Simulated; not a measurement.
Consider the ligand exchange at a B–C bond: `BCB` + `C[SiH](S)Cl` → `BS[SiH](C)Cl` + `BC`.

Gas-phase electronic energies from the program, PBE0-D4/def2-TZVP geometries. CCSD(T)/CBS adds triple-zeta CCSD(T) − MP2 to the extrapolated MP2 energy (def2 sets, frozen cores). This one scheme is used for every species. Functionals use def2-TZVPP. B3LYP here is the variant with VWN-RPA as its local correlation; programs differ in this. HSE06 is defined as in plane-wave codes. One conformer a species, not always the lowest.

`BCB`:

```xyz
9

B     1.290    0.064    0.000
C    -0.124   -0.165   -0.595
B    -1.174   -0.013    0.535
H     1.562    1.118    0.496
H     2.118   -0.800   -0.013
H    -0.229   -1.062   -1.203
H    -0.284    0.754   -1.189
H    -1.888   -0.921    0.848
H    -1.271    1.027    1.120
```

`C[SiH](S)Cl`:

Z-matrix (Å, degrees):
```
C
Si 1 1.855
H 1 1.092 2 110.1
H 1 1.092 2 110.6 3 -120.1
H 1 1.092 2 110.2 3 120.3
S 2 2.127 1 112.6 3 58.6
Cl 2 2.062 1 107.8 3 -178.0
H 2 1.480 1 113.1 3 -59.4
H 6 1.344 2 94.4 1 51.7
```

`BS[SiH](C)Cl`:

```xyz
11

B     1.328   -1.349    1.194
S     0.904   -1.591   -0.511
Si   -0.805   -0.282   -0.558
C    -0.301    1.497   -0.469
Cl   -1.759   -0.628   -2.346
H     2.290   -1.921    1.605
H     0.674   -0.643    1.904
H    -1.734   -0.667    0.528
H     0.214    1.698    0.474
H     0.371    1.745   -1.293
H    -1.182    2.141   -0.530
```

`BC`:

Z-matrix (Å, degrees):
```
C
B 1 1.548
H 1 1.091 2 115.2
H 1 1.105 2 103.3 3 -114.8
H 1 1.091 2 115.2 3 130.4
H 2 1.199 1 120.9 3 -157.0
H 2 1.199 1 120.9 3 26.7
```

```json
{"level": "PBE-D4", "ΔE (kJ/mol)": "-78.0", "difference from CCSD(T)/CBS": "-2.7"}
{"level": "revPBE-D4", "ΔE (kJ/mol)": "-78.5", "difference from CCSD(T)/CBS": "-3.2"}
{"level": "BLYP-D4", "ΔE (kJ/mol)": "-77.6", "difference from CCSD(T)/CBS": "-2.3"}
{"level": "r2SCAN-D4", "ΔE (kJ/mol)": "-77.1", "difference from CCSD(T)/CBS": "-1.8"}
{"level": "B97M-V", "ΔE (kJ/mol)": "-77.2", "difference from CCSD(T)/CBS": "-1.9"}
{"level": "PBE0-D4", "ΔE (kJ/mol)": "-76.3", "difference from CCSD(T)/CBS": "-1.0"}
{"level": "B3LYP-D4", "ΔE (kJ/mol)": "-76.3", "difference from CCSD(T)/CBS": "-1.0"}
{"level": "r2SCAN0-D4", "ΔE (kJ/mol)": "-76.0", "difference from CCSD(T)/CBS": "-0.7"}
{"level": "HSE06-D4", "ΔE (kJ/mol)": "-76.4", "difference from CCSD(T)/CBS": "-1.1"}
{"level": "BHLYP-D4", "ΔE (kJ/mol)": "-75.1", "difference from CCSD(T)/CBS": "0.2"}
{"level": "CAM-B3LYP-D4", "ΔE (kJ/mol)": "-73.1", "difference from CCSD(T)/CBS": "2.2"}
{"level": "ωB97X-V", "ΔE (kJ/mol)": "-72.9", "difference from CCSD(T)/CBS": "2.4"}
{"level": "ωB97M-V", "ΔE (kJ/mol)": "-72.9", "difference from CCSD(T)/CBS": "2.4"}
{"level": "B2PLYP", "ΔE (kJ/mol)": "-75.3", "difference from CCSD(T)/CBS": "0.0"}
{"level": "PBE-QIDH", "ΔE (kJ/mol)": "-75.9", "difference from CCSD(T)/CBS": "-0.6"}
{"level": "PBE", "ΔE (kJ/mol)": "-75.7", "difference from CCSD(T)/CBS": "-0.4"}
{"level": "revPBE", "ΔE (kJ/mol)": "-74.8", "difference from CCSD(T)/CBS": "0.5"}
{"level": "BLYP", "ΔE (kJ/mol)": "-73.3", "difference from CCSD(T)/CBS": "2.0"}
{"level": "PBE0", "ΔE (kJ/mol)": "-74.3", "difference from CCSD(T)/CBS": "1.0"}
{"level": "B3LYP", "ΔE (kJ/mol)": "-72.6", "difference from CCSD(T)/CBS": "2.7"}
{"level": "r2SCANh", "ΔE (kJ/mol)": "-75.9", "difference from CCSD(T)/CBS": "-0.6"}
{"level": "r2SCAN0", "ΔE (kJ/mol)": "-75.1", "difference from CCSD(T)/CBS": "0.2"}
{"level": "HSE06", "ΔE (kJ/mol)": "-74.3", "difference from CCSD(T)/CBS": "1.0"}
{"level": "BHLYP", "ΔE (kJ/mol)": "-71.5", "difference from CCSD(T)/CBS": "3.8"}
{"level": "CAM-B3LYP", "ΔE (kJ/mol)": "-70.8", "difference from CCSD(T)/CBS": "4.5"}
{"level": "LC-ωPBE", "ΔE (kJ/mol)": "-70.6", "difference from CCSD(T)/CBS": "4.7"}
{"level": "RPA@PBE/def2-TZVPP", "ΔE (kJ/mol)": "-75.0", "difference from CCSD(T)/CBS": "0.3"}
{"level": "HF/def2-SVP", "ΔE (kJ/mol)": "-69.8", "difference from CCSD(T)/CBS": "5.5"}
{"level": "MP2/def2-SVP", "ΔE (kJ/mol)": "-80.9", "difference from CCSD(T)/CBS": "-5.6"}
{"level": "CCSD/def2-SVP", "ΔE (kJ/mol)": "-77.8", "difference from CCSD(T)/CBS": "-2.5"}
{"level": "CCSD(T)/def2-SVP", "ΔE (kJ/mol)": "-80.2", "difference from CCSD(T)/CBS": "-4.9"}
{"level": "HF/def2-TZVPP", "ΔE (kJ/mol)": "-68.4", "difference from CCSD(T)/CBS": "6.9"}
{"level": "MP2/def2-TZVPP", "ΔE (kJ/mol)": "-78.4", "difference from CCSD(T)/CBS": "-3.1"}
{"level": "SCS-MP2/def2-TZVPP", "ΔE (kJ/mol)": "-75.9", "difference from CCSD(T)/CBS": "-0.6"}
{"level": "CCSD/def2-TZVPP", "ΔE (kJ/mol)": "-73.2", "difference from CCSD(T)/CBS": "2.1"}
{"level": "CCSD(T)/def2-TZVPP", "ΔE (kJ/mol)": "-75.9", "difference from CCSD(T)/CBS": "-0.6"}
{"level": "MP2/def2-QZVPP", "ΔE (kJ/mol)": "-77.7", "difference from CCSD(T)/CBS": "-2.4"}
{"level": "HF/CBS(def2)", "ΔE (kJ/mol)": "-67.3", "difference from CCSD(T)/CBS": "8.0"}
{"level": "MP2/CBS(def2)", "ΔE (kJ/mol)": "-77.8", "difference from CCSD(T)/CBS": "-2.5"}
{"level": "CCSD/CBS(def2)", "ΔE (kJ/mol)": "-72.6", "difference from CCSD(T)/CBS": "2.7"}
{"level": "CCSD(T)/CBS", "ΔE (kJ/mol)": "-75.3", "difference from CCSD(T)/CBS": "0"}
```

Largest T1 diagnostic among the species: 0.012.

Leaving LDA and LC-ωPBE aside and taking each functional with its dispersion term where it has one, the values spread over 5.6 kJ/mol, from revPBE-D4 to ωB97X-V. At CCSD(T), def2-SVP lies −4.9 kJ/mol from the extrapolated value and def2-TZVPP −0.6 kJ/mol. The D4 term adds −3.6 kJ/mol with B3LYP and −2.1 kJ/mol with PBE0; it sums over pairs of atoms, weighted by their polarisabilities, and B3LYP, whose exchange is more repulsive, gets the larger term.

CCSD(T)/CBS has its own doubt, a few kJ/mol and more with outer-core shells, so smaller differences from it don't rank the levels.

Wall-clock times of runs on species here (7 to 11 atoms): revPBE-D4/def2-TZVPP single point (4 runs), 1.2 to 2.1 s each on 2 to 4 threads; BHLYP-D4/def2-TZVPP single point (4 runs), 1.4 to 4.6 s each on 2 to 4 threads; r2SCAN0-D4/def2-TZVPP single point (4 runs), 1.9 to 6.5 s each on 2 to 4 threads; HSE06-D4/def2-TZVPP single point, 4.5 s on 2 threads; wB97M-V/def2-TZVPP single point (4 runs), 3.8 to 12 s each on 2 to 4 threads; PBE0-D4/def2-TZVP vibrational analysis (4 runs), 38 s to 2.1 min each on 2 to 4 threads. They ran on Arm Neoverse V1 or Arm Neoverse V2 (where recorded). Some hosts were shared with other jobs. The program was a development build.
